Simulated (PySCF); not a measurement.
Planning a shielding job on `C=CC[C@@H](C)[Al]([Cl])[Br]`.

Method: GIAO PBE0/pcSseg-1 NMR shielding, non-relativistic, gas phase (PySCF 2.14.0, density-fitted response routines). Geometry: GFN2-xTB. Work: shieldings, charges and field gradients, density fitting. A driver script takes a list of jobs; this job's settings line and coordinates (Å) are shown.

Command:
```bash
OMP_NUM_THREADS=1 python probes_run.py task.json out
```

Input:
```
{"job": {"kind": "nmr", "xc": "PBE0", "basis": "pcSseg-1"}, "charge": 0, "multiplicity": 1}
C      1.765450     1.510970     0.590105
C      1.513433     0.477846    -0.215908
C      0.810185    -0.751750     0.231843
C     -0.678752    -0.601342    -0.199307
C     -1.521931    -1.707926     0.444652
Al    -1.009330     1.345053     0.247193
Cl    -1.254041     2.797425    -1.146945
Br    -1.444363     1.747426     2.435402
H      1.641405     1.431650     1.661231
H      2.239958     2.409789     0.230887
H      1.737629     0.546383    -1.274027
H      0.861922    -0.840142     1.319893
H      1.246359    -1.648143    -0.214944
H     -0.712078    -0.748080    -1.291605
H     -1.564330    -1.580802     1.525940
H     -1.098233    -2.690656     0.233624
H     -2.540281    -1.685671     0.061519
```

Hardware: an Arm Neoverse N1 with one thread, shared host. PySCF's memory limit was set to 1040 MB.

How large is the basis?

219 functions for 104 electrons, with 1255 fitting functions; the fitted three-index integrals, 1255 × 219 × 220/2 numbers of 8 bytes, come to 230 MiB.

Question: Which is nearest to the wall time?
A. 90 min
B. 90 s
C. 12 min

Answer: B. The run took 90 s. The SCF took 12 cycles.

How much memory does it need at the peak?

About 0.97 GiB. Peak memory is the resident size of the whole Python process, interpreter and libraries included.

At this speed, how long would 20000 such jobs take on 64 cores, one job a core?

20000/64 gives 313 rounds of 90 s, about 7.8 h of wall time and 500 core-hours, if the jobs don't slow each other.

The SCF part of the output:
```
coarse grid: 68152 points
cycle   1  E = -3471.6658767356  dE = -4.684e-01  |g| = 7.963e-01  |ddm| = 3.805e+00
cycle   2  E = -3471.6647003113  dE =  1.176e-03  |g| = 5.595e-01  |ddm| = 9.757e-01
cycle   3  E = -3471.7225855011  dE = -5.789e-02  |g| = 1.666e-01  |ddm| = 6.555e-01
cycle   4  E = -3471.7293102449  dE = -6.725e-03  |g| = 4.542e-02  |ddm| = 1.931e-01
cycle   5  E = -3471.7297769364  dE = -4.667e-04  |g| = 1.354e-02  |ddm| = 5.187e-02
cycle   6  E = -3471.7298195441  dE = -4.261e-05  |g| = 3.449e-03  |ddm| = 1.303e-02
cycle   7  E = -3471.7298222548  dE = -2.711e-06  |g| = 9.248e-04  |ddm| = 3.530e-03
final grid: 141104 points
cycle   8  E = -3471.7298514536  dE =  1.714e-07  |g| = 1.355e-03  |ddm| = 2.613e-03
cycle   9  E = -3471.7298507440  dE =  7.096e-07  |g| = 2.142e-03  |ddm| = 2.941e-03
cycle  10  E = -3471.7298519261  dE = -1.182e-06  |g| = 1.741e-04  |ddm| = 1.789e-03
cycle  11  E = -3471.7298519340  dE = -7.951e-09  |g| = 1.981e-05  |ddm| = 1.719e-04
cycle  12  E = -3471.7298519341  dE = -8.185e-11  |g| = 7.493e-06  |ddm| = 2.740e-05
converged SCF energy = -3471.7298519341
```

On the final grid dE counts from the start density on that grid.

Times come from a shared host and carry two figures at best.
